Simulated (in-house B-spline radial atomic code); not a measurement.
Inner levels of astatine as electrons are removed. A shift is the extra binding of the orbital against the neutral atom ([Xe] 4f14 5d10 6s2 6p5). The density at the nucleus is averaged over the nuclear charge. Computed with an all-electron radial atomic-structure program (B-spline basis): Dirac-Hartree-Fock, average of the configuration, finite nuclei.

```csv
ion,configuration,shift of 1s1/2 (eV),shift of 2s1/2 (eV),shift of 2p1/2 (eV),radius of 1s1/2 (bohr),radius of 2s1/2 (bohr),radius of 2p1/2 (bohr),Σ<r²> (bohr²),change of density at nucleus (bohr⁻³)
At63+,[Ar] 3d4,4633.88,4499.89,4533.89,0.015286,0.063161,0.05167,0.35913,-17162.7
At64+,[Ar] 3d3,4845.43,4702.39,4739.29,0.015286,0.063118,0.051632,0.33268,-15583.1
At65+,[Ar] 3d2,5059.44,4906.97,4946.88,0.015286,0.063074,0.051592,0.30689,-13977.3
At66+,[Ar] 3d1,5275.91,5113.62,5156.66,0.015286,0.063028,0.051551,0.28174,-12345.3
At67+,[Ne] 3s2 3p6,5494.85,5322.35,5368.63,0.015286,0.062982,0.05151,0.2572,-10686.8
At68+,[Ne] 3s2 3p5,5728.35,5519.9,5571.52,0.015284,0.062926,0.051502,0.2277,-10422.1
At69+,[Ne] 3s2 3p4,5963.94,5718.91,5776,0.015282,0.062871,0.051455,0.1987,-10167.1
At70+,[Ne] 3s2 3p3,6201.63,5919.39,5982.06,0.01528,0.062814,0.051407,0.17019,-9922.51
At71+,[Ne] 3s2 3p2,6441.41,6121.34,6189.7,0.015278,0.062757,0.051359,0.14215,-9688.62
At72+,[Ne] 3s2 3p1,6683.3,6324.75,6398.91,0.015276,0.062699,0.05131,0.11457,-9465.77
At73+,[Ne] 3s2,6927.28,6529.63,6609.71,0.015274,0.06264,0.05126,0.087457,-9254.41
At74+,[Ne] 3s1,7165.31,6725.35,6818.81,0.015273,0.062639,0.051212,0.060574,-64635.7
At75+,[He] 2s2 2p6,7405.12,6922.25,7029.25,0.015272,0.062602,0.051163,0.034064,-120958
```

Timing: 14 timed runs behind this needed 0.27 to 2.1 s of wall time each (median 0.43 s), on one thread (processor not recorded).
